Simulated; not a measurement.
A set of 12 reactions (hydrogen abstraction), with CCSD(T)/CBS values in kJ/mol:

| reaction | ΔE |
| --- | --- |
| `CO[SiH](O)Cl` + `F[C](F)F`• → `CO[Si](O)Cl`• + `FC(F)F` | -52.4 |
| `[SH][GeH3]` + F• → `[SH][GeH2]`• + H–F | -225.4 |
| `[CH3][SbH][SiH3]` + H• → `[CH3][Sb][SiH3]`• + H₂ | -162.7 |
| `OCF` + F• → `[O]CF`• + H–F | -119.3 |
| `N[SiH](N)O` + F• → `[NH][SiH](N)O`• + H–F | -89.6 |
| `C[S][SnH3]` + `[CH3]`• → `C[S][SnH2]`• + CH₄ | -142.9 |
| `C[SiH](O)F` + Cl• → `C[Si](O)F`• + HCl | -26.7 |
| `[Li][OH]` + `[OH]`• → `[Li][O]`• + H₂O | 10.0 |
| `C[SiH](O)F` + F• → `C[SiH]([O])F`• + H–F | -60.1 |
| `[CH3][GeH]([OH])[Cl]` + F• → `[CH3][Ge]([OH])[Cl]`• + H–F | -224.1 |
| `C[SiH](O)F` + `[OH]`• → `[CH2][SiH](O)F`• + H₂O | -73.4 |
| `C[SiH](O)F` + `F[C](F)F`• → `C[SiH]([O])F`• + `FC(F)F` | 56.9 |

Isolated molecules relaxed with PBE0-D4/def2-TZVP; ΔE leaves out vibrations. CCSD(T)/CBS is the MP2 limit (def2-TZVPP, def2-QZVPP) plus CCSD(T) − MP2 in def2-TZVPP, frozen cores. This one scheme is used for every species, atoms too. Functionals use def2-TZVPP. No spin–orbit coupling; open shells (•) take unrestricted orbitals. Spin–orbit coupling would lower the free atoms: a little for Cl, F. def2 core potentials past Kr. For Ge, Li, Sb, Sn outer-core shells are correlated without core-valence functions, so the limit isn't a true one: a few kJ/mol of doubt a bond, and 10 to 20 or more in all where bonds break to atoms. Scalar relativity is left out up to krypton. Each species was taken in one conformer, which may not be the lowest.

Task: Give the mean, mean absolute and largest difference (level minus CCSD(T)/CBS, kJ/mol) for: PBE0-D4, ωB97X-V, ωB97M-V, B2PLYP, PBE, r2SCAN, HF/def2-TZVPP, SCS-MP2/def2-TZVPP, CCSD/def2-TZVPP, CCSD(T)/def2-TZVPP, MP2/def2-QZVPP, SCS-MP2/def2-QZVPP, HF/CBS(def2), MP2/CBS(def2). (An estimate is asked.)

Result: the program gave:
```csv
level,mean,mean absolute,largest
PBE0-D4,-1.4,5.3,-14.2
ωB97X-V,4.0,6.7,14.9
ωB97M-V,0.1,4.6,10.1
B2PLYP,-0.1,2.9,-8.6
PBE,-17.4,18.3,-36.6
r2SCAN,-6.4,7.9,-20.6
HF/def2-TZVPP,39.5,47.8,109.8
SCS-MP2/def2-TZVPP,6.1,6.5,18.7
CCSD/def2-TZVPP,7.4,9.8,22.0
CCSD(T)/def2-TZVPP,4.8,6.0,13.9
MP2/def2-QZVPP,-2.3,10.7,24.6
SCS-MP2/def2-QZVPP,3.2,4.3,14.6
HF/CBS(def2),38.6,46.9,107.9
MP2/CBS(def2),-4.1,12.3,27.0
```

The largest T1 diagnostic in the set is 0.021, for `[O]CF`• (customary mark 0.045).

CCSD(T)/CBS is a level of theory with its own doubt, and the functionals carry their triple-zeta basis error, so these figures describe this set and don't rank the functionals.

Wall-clock times of runs on species here (2 to 10 atoms): PBE0-D4/def2-TZVPP single point (29 runs), 0.05 to 12 s each on 2 to 4 threads; B97M-V/def2-TZVPP single point (27 runs), 0.15 to 28 s each on 2 to 4 threads; wB97X-V/def2-TZVPP single point (29 runs), 0.15 to 29 s each on 2 to 4 threads; CCSD(T)/def2-TZVPP single point (29 runs), 0.1 s to 4.7 min each on 2 to 4 threads, plus one NVIDIA H100 GPU for 5 of the runs; MP2/def2-QZVPP single point (18 runs), 3.5 to 29 s each on 2 to 4 threads, plus one NVIDIA H100 GPU for 3 of the runs; PBE0-D4/def2-TZVP vibrational analysis (27 runs), 0.15 s to 4.1 min each on 2 to 4 threads. They ran on various AMD EPYC, Arm Neoverse and Intel Xeon processors (where recorded). Some hosts and some GPUs were shared, so the times are rough. The program was a development build.
